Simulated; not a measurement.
Breaking the C3–H4 bond in CH4Be (SMILES [BeH][CH3]) (multiplicity 1 held, fragments rigid). Energies count from the point at 1.095 Å.
Geometry at that point (charge 0, multiplicity 1):
```xyz
6

Be    -0.93853    -0.49476    -0.13416
H     -2.10725    -1.11087    -0.30123
C      0.53117     0.28001     0.07593
H      1.01548    -0.00621     1.01576
H      0.42178     1.36972     0.09486
H      1.23710     0.04633    -0.72832
```

R- and RO- levels are restricted; in cc, def2 and unpolarised 6-31G sets they are followed outwards from rest. U- levels take the lowest unrestricted solution at each point, which mixes spins at long bonds. Active spaces are followed from a long bond inwards. Curves can end on different states.

Correlated levels freeze the cores.

Programs: an electronic-structure code (Gaussian orbitals). Values without a source in brackets are computed.

```
level                                energy at R = 3.505 Å (kJ/mol)
-----------------------------------  ------------------------------
R-HF/cc-pVTZ                                                  741.9
U-HF/cc-pVTZ                                                  359.4
R-PBE/cc-pVTZ                                                 569.9
R-MP2/cc-pVTZ                                                     ?
R-SCS-MP2/cc-pVTZ                                                 ?
U-SCS-MP2/cc-pVTZ                                             470.7
R-CCSD(T)/cc-pVTZ                                             413.1
SC-NEVPT2 on CASSCF(2,2)/cc-pVTZ                              455.7
FIC-MRCISD+Q on CASSCF(2,2)/cc-pVTZ                           462.1
```

The R-CCSD(T) value lies below both multireference values: restricted coupled cluster breaks down at so long a bond, where its curve tends to turn over, so this is a failure of the method and not the bond's true energy.

**Question.** Fill in the missing entries.

**Answer.** 
- R-MP2/cc-pVTZ, energy at R = 3.505 Å (kJ/mol): 634.3
- R-SCS-MP2/cc-pVTZ, energy at R = 3.505 Å (kJ/mol): 603.7

Doubts at one or more of the structures used: a restricted determinant that unrestricted orbitals would lower (R-HF/cc-pVTZ, R-PBE/cc-pVTZ, R-MP2/cc-pVTZ, R-SCS-MP2/cc-pVTZ, R-CCSD(T)/cc-pVTZ); a spin-contaminated determinant (U-HF/cc-pVTZ, U-SCS-MP2/cc-pVTZ); other coupled-cluster roots lie near (R-CCSD(T)/cc-pVTZ); T1 above 0.05 (R-CCSD(T)/cc-pVTZ).

The program is a quantum-chemistry and plane-wave code.
